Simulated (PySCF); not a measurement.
C8H10OSe.
Numbering: `[CH3:1][O:2][c:3]1[cH:4][cH:5][c:6]([Se:7][CH3:8])[cH:9][cH:10]1` (hydrogens: H11, H12, H13 on C1; H14 on C4; H15 on C5; H16, H17, H18 on C8; H19 on C9; H20 on C10)

Structure used (PBE0-D3(BJ)/def2-SVP), in Å, numbered top down from 1:
```
atom  x, y, z in Å
C1    -3.7343    0.3885   -0.5391
O2    -2.6334   -0.2065   -1.1627
C3    -1.4153   -0.0645   -0.5978
C4    -0.3486   -0.7041   -1.2398
C5     0.9406   -0.6160   -0.7313
C6     1.2018    0.1220    0.4300
Se7    2.9268    0.2954    1.2214
C8     4.0177   -0.4991   -0.1648
C9     0.1350    0.7631    1.0640
C10   -1.1629    0.6730    0.5643
H11   -3.6439    1.4892   -0.5035
H12   -4.6165    0.1266   -1.1373
H13   -3.8780    0.0131    0.4899
H14   -0.5573   -1.2769   -2.1456
H15    1.7442   -1.1363   -1.2546
H16    3.8082   -1.5718   -0.2752
H17    3.8743    0.0214   -1.1215
H18    5.0587   -0.3716    0.1611
H19    0.3116    1.3531    1.9675
H20   -1.9675    1.1894    1.0887
```

Computed, not measured: PySCF, PBE0-D3(BJ)/def2-SVP geometry optimisation, gas phase.

Take the most abundant isotopes and a rigid rotor. The values belong to one conformer with, in the numbering `[CH3:1][O:2][c:3]1[cH:4][cH:5][c:6]([Se:7][CH3:8])[cH:9][cH:10]1`, C1–O2–C3–C4 179°, C5–C6–Se7–C8 9°.

Task: Give the principal moments of inertia and the rotational constants in cm⁻¹.

Result: Ia = 149.38, Ib = 1253.54, Ic = 1394.87 u·Å²; 505379 MHz·u·Å²/I gives 3383, 403.2 and 362.3 MHz, that is A = 0.11285, B = 0.01345, C = 0.01209 cm⁻¹.

Task: What kind of rotor is it?

Result: A near-prolate asymmetric top: κ = (2 × 403.2 − 3383 − 362.3)/(3383 − 362.3) = -0.97.

Task: Is it planar, by Δ = Ic − Ia − Ib?

Result: Not planar: Δ = Ic − Ia − Ib = -8.05 u·Å². For a rigid frame Δ = −2 Σ m c², so Σ m c² = 4.02 u·Å² lies off the ab plane: 3.43 from hydrogen and 0.60 from heavier atoms. The atom farthest from that plane is 1.08 Å away.

Task: Give the other two planar moments, Paa and Pbb, and the rms extents of the mass along the axes.

Result: Paa = Σ m a² = (Ib + Ic − Ia)/2 = 1249.52 and Pbb = Σ m b² = (Ia + Ic − Ib)/2 = 145.35 u·Å². With the mass M = 201.99 u, the rms extents √(P/M) along a, b and c are 2.49, 0.85, 0.14 Å.

Task: Which lines would a microwave search look for?

Result: The dipole components are |μa| = 0.88 D, |μb| = 0.08 D, |μc| = 0.17 D. Intensities carry the squares of the components, which stand as 1.00 : 0.01 : 0.04 (a : b : c). Some lines, for components of 0.1 D or more:

| type | branch | J(Ka,Kc) | MHz | lower level (cm⁻¹) |
| --- | --- | --- | --- | --- |
| a | R | 3(2,2) ← 2(2,1) | 2296 | 0.477 |
| c | Q | 5(1,5) ← 5(0,5) | 2706 | 0.383 |
| a | R | 4(0,4) ← 3(0,3) | 3058 | 0.153 |
| a | R | 4(2,2) ← 3(2,1) | 3066 | 0.554 |
| a | R | 4(1,3) ← 3(1,2) | 3143 | 0.257 |
| a | R | 5(2,3) ← 4(2,2) | 3835 | 0.656 |
| a | R | 5(1,4) ← 4(1,3) | 3928 | 0.362 |
| c | R | 2(1,1) ← 1(0,1) | 4593 | 0.026 |
| c | R | 5(2,4) ← 4(1,4) | 13033 | 0.349 |
| c | Q | 5(3,3) ← 5(2,3) | 14991 | 0.784 |
| c | R | 4(3,1) ← 3(2,1) | 18063 | 0.554 |

Task: Estimate the classical rotational partition function at 25 K, 200 K and 500 K.

Result: Point group C1, symmetry number σ = 1; q = (√π/σ)·√((kT/h)³/(ABC)), k/h = 20836.6 MHz/K: 30000 at 25 K, 678000 at 200 K, 2680000 at 500 K.

Whether it is a minimum is left open (no frequencies). Zero-point vibration and centrifugal distortion are left out. A rigid rotor knows nothing of internal rotation, which can split or shift real lines.

Hardware: one thread, Arm Neoverse V1 (aarch64), on a shared host. Cost: 4.4 min wall, 1.2 GiB resident at most. This is the geometry optimisation.
